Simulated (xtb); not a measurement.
xtb input (GFN2-xTB):

```bash
xtb mol.xyz --gfn 2 --sp --chrg 0 --uhf 0
```
mol.xyz:
```
6

P     -1.02027206    -0.47127800    -0.05348212
P      1.02027508     0.47110689     0.05491295
H     -1.51764144     0.25666815     1.06041507
H     -1.51478581     0.48948324    -0.97567300
H      1.52191029    -0.49872576     0.96366793
H      1.51047169    -0.24485897    -1.06987245
```

Output:

```
-----------------------------------------------------------
     |                   =====================                   |
     |                           x T B                           |
     |                   =====================                   |
     |                         S. Grimme                         |
     |          Mulliken Center for Theoretical Chemistry        |
     |                    University of Bonn                     |
      -----------------------------------------------------------

   xtb is free software: you can redistribute it and/or modify it under
   the terms of the GNU Lesser General Public License as published by
   the Free Software Foundation, either version 3 of the License, or
   (at your option) any later version.

   xtb is distributed in the hope that it will be useful,
   but WITHOUT ANY WARRANTY; without even the implied warranty of
   MERCHANTABILITY or FITNESS FOR A PARTICULAR PURPOSE.  See the
   GNU Lesser General Public License for more details.

   Cite this work as:
   * C. Bannwarth, E. Caldeweyher, S. Ehlert, A. Hansen, P. Pracht,
     J. Seibert, S. Spicher, S. Grimme, WIREs Comput. Mol. Sci., 2020, 11,
     e01493. DOI: 10.1002/wcms.1493

   for GFN2-xTB:
   * C. Bannwarth, S. Ehlert and S. Grimme., J. Chem. Theory Comput., 2019,
     15, 1652-1671. DOI: 10.1021/acs.jctc.8b01176
   for GFN1-xTB:
   * S. Grimme, C. Bannwarth, P. Shushkov, J. Chem. Theory Comput., 2017,
     13, 1989-2009. DOI: 10.1021/acs.jctc.7b00118
   for GFN0-xTB:
   * P. Pracht, E. Caldeweyher, S. Ehlert, S. Grimme, ChemRxiv, 2019, preprint.
     DOI: 10.26434/chemrxiv.8326202.v1
   for GFN-FF:
   * S. Spicher and S. Grimme, Angew. Chem. Int. Ed., 2020, 59, 15665-15673.
     DOI: 10.1002/anie.202004239

   for ALPB and GBSA implicit solvation:
   * S. Ehlert, M. Stahn, S. Spicher, S. Grimme, J. Chem. Theory Comput.,
     2021, 17, 4250-4261. DOI: 10.1021/acs.jctc.1c00471

   for ddCOSMO and CPCM-X implicit solvation:
   * M. Stahn, S. Ehlert, S. Grimme, J. Phys. Chem. A,
     2023, XX, XXXX-XXXX. DOI: 10.1021/acs.jpca.3c04382

   for DFT-D4:
   * E. Caldeweyher, C. Bannwarth and S. Grimme, J. Chem. Phys., 2017,
     147, 034112. DOI: 10.1063/1.4993215
   * E. Caldeweyher, S. Ehlert, A. Hansen, H. Neugebauer, S. Spicher,
     C. Bannwarth and S. Grimme, J. Chem. Phys., 2019, 150, 154122.
     DOI: 10.1063/1.5090222
   * E. Caldeweyher, J.-M. Mewes, S. Ehlert and S. Grimme, Phys. Chem. Chem. Phys.
     2020, 22, 8499-8512. DOI: 10.1039/D0CP00502A

   for sTDA-xTB:
   * S. Grimme and C. Bannwarth, J. Chem. Phys., 2016, 145, 054103.
     DOI: 10.1063/1.4959605

   in the mass-spec context:
   * V. Asgeirsson, C. Bauer and S. Grimme, Chem. Sci., 2017, 8, 4879.
[...]
      -------------------------------------------------------------
                  HL-Gap            0.1588947 Eh            4.3237 eV
             Fermi-level           -0.3143470 Eh           -8.5538 eV

 SCC (total)                   0 d,  0 h,  0 min,  0.002 sec
 SCC setup                      ...        0 min,  0.000 sec (  2.838%)
 Dispersion                     ...        0 min,  0.000 sec (  1.095%)
 classical contributions        ...        0 min,  0.000 sec (  0.570%)
 integral evaluation            ...        0 min,  0.000 sec ( 17.762%)
 iterations                     ...        0 min,  0.001 sec ( 49.769%)
 molecular gradient             ...        0 min,  0.001 sec ( 24.929%)
 printout                       ...        0 min,  0.000 sec (  2.772%)

         :::::::::::::::::::::::::::::::::::::::::::::::::::::
         ::                     SUMMARY                     ::
         :::::::::::::::::::::::::::::::::::::::::::::::::::::
         :: total energy              -7.068145549883 Eh    ::
         :: gradient norm              0.037436199717 Eh/a0 ::
         :: HOMO-LUMO gap              4.323743658277 eV    ::
         ::.................................................::
         :: SCC energy                -7.101932389268 Eh    ::
         :: -> isotropic ES            0.000512798948 Eh    ::
         :: -> anisotropic ES          0.000275679527 Eh    ::
         :: -> anisotropic XC          0.003545549355 Eh    ::
         :: -> dispersion             -0.002852522417 Eh    ::
         :: repulsion energy           0.033786839385 Eh    ::
         :: add. restraining           0.000000000000 Eh    ::
         :: total charge              -0.000000000000 e     ::
         :::::::::::::::::::::::::::::::::::::::::::::::::::::

           -------------------------------------------------
          |                Property Printout                |
           -------------------------------------------------

    * Orbital Energies and Occupations

         #    Occupation            Energy/Eh            Energy/eV
      -------------------------------------------------------------
         1        2.0000           -0.6729457             -18.3118
         2        2.0000           -0.6391047             -17.3909
         3        2.0000           -0.4814166             -13.1000
         4        2.0000           -0.4589153             -12.4877
         5        2.0000           -0.4490891             -12.2203
         6        2.0000           -0.4433023             -12.0629
         7        2.0000           -0.3937943             -10.7157 (HOMO)
         8                         -0.2348997              -6.3919 (LUMO)
         9                         -0.2110380              -5.7426
        10                         -0.2091518              -5.6913
        11                         -0.1222430              -3.3264
        12                         -0.0602972              -1.6408
        13                         -0.0385337              -1.0486
        14                         -0.0341313              -0.9288
        15                         -0.0056030              -0.1525
        16                          0.1218222               3.3150
        17                          0.1315757               3.5804
Note: The following floating-point exceptions are signalling: IEEE_DENORMAL
normal termination of xtb
        18                          0.1342713               3.6537
       ...                                ...                  ...
        22                          0.9237761              25.1372
      -------------------------------------------------------------
                  HL-Gap            0.1588947 Eh            4.3237 eV
             Fermi-level           -0.3143470 Eh           -8.5538 eV

     #   Z          covCN         q      C6AA      α(0)
     1  15 P        2.925    -0.074   163.626    22.983
     2  15 P        2.925    -0.074   163.626    22.983
     3   1 H        0.975     0.037     2.480     2.461
     4   1 H        0.975     0.037     2.482     2.462
     5   1 H        0.975     0.037     2.480     2.461
     6   1 H        0.975     0.037     2.482     2.462

 Mol. C6AA /au·bohr⁶  :       1014.112417
 Mol. C8AA /au·bohr⁸  :      45017.967059
 Mol. α(0) /au        :         55.811042

Wiberg/Mayer (AO) data.
largest (>0.10) Wiberg bond orders for each atom

 ---------------------------------------------------------------------------
     #   Z sym  total        # sym  WBO       # sym  WBO       # sym  WBO
 ---------------------------------------------------------------------------
     1  15 P    3.224 --     2 P    1.242     3 H    0.964     4 H    0.963
     2  15 P    3.224 --     1 P    1.242     5 H    0.964     6 H    0.963
     3   1 H    0.999 --     1 P    0.964
     4   1 H    0.999 --     1 P    0.963
     5   1 H    0.999 --     2 P    0.964
     6   1 H    0.999 --     2 P    0.963
 ---------------------------------------------------------------------------

Topologies differ in total number of bonds
Writing topology from bond orders to xtbtopo.mol

molecular dipole:
                 x           y           z       tot (Debye)
 q only:       -0.000       0.000      -0.001
   full:       -0.000       0.000      -0.004       0.010
molecular quadrupole (traceless):
                xx          xy          yy          xz          yz          zz
 q only:        0.410      -0.831      -0.643      -0.100      -0.105       0.233
  q+dip:        0.365      -3.036      -1.419      -0.362      -0.293       1.054
   full:        0.619      -3.569      -2.641      -0.424      -0.558       2.022

           -------------------------------------------------
          | TOTAL ENERGY               -7.068145549883 Eh   |
          | GRADIENT NORM               0.037436199717 Eh/α |
          | HOMO-LUMO GAP               4.323743658277 eV   |
           -------------------------------------------------

------------------------------------------------------------------------
------------------------------------------------------------------------
 total:
 SCF:
```
